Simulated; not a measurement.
Consider the formal exchange of groups at a B–N bond: `CCB(N)F` + `C=CC1(C)CO1` → `C=CB(F)CC` + `CC1(N)CO1`.

Computed with an electronic-structure code on PBE0-D4/def2-TZVP structures; ΔE is electronic, products minus reactants. CCSD(T)/CBS adds triple-zeta CCSD(T) − MP2 to the extrapolated MP2 energy (def2 sets, frozen cores). DFT in def2-TZVPP. One conformer a species, not always the lowest.

```
        level  ΔE (kcal/mol)
    r2SCAN-D4           27.6
      ωB97M-V           27.9
       B2PLYP           28.2
HF/def2-TZVPP           27.6
```

What does CCSD(T)/CBS give? (An estimate is asked.)

The calculation gave: +28.5 kcal/mol. The listed levels differ from it by -0.9, -0.6, -0.3, -0.9 kcal/mol.

Largest T1 diagnostic among the species: 0.012.

CCSD(T)/CBS has its own doubt, a few kJ/mol and more with outer-core shells, so smaller differences from it don't rank the levels.

Wall times of runs on species here: CCSD(T)/def2-TZVPP single point (4 runs), 2.2 to 19 min each. They ran on 4 threads of various Arm Neoverse and Intel Xeon processors. Shared hosts; development build.
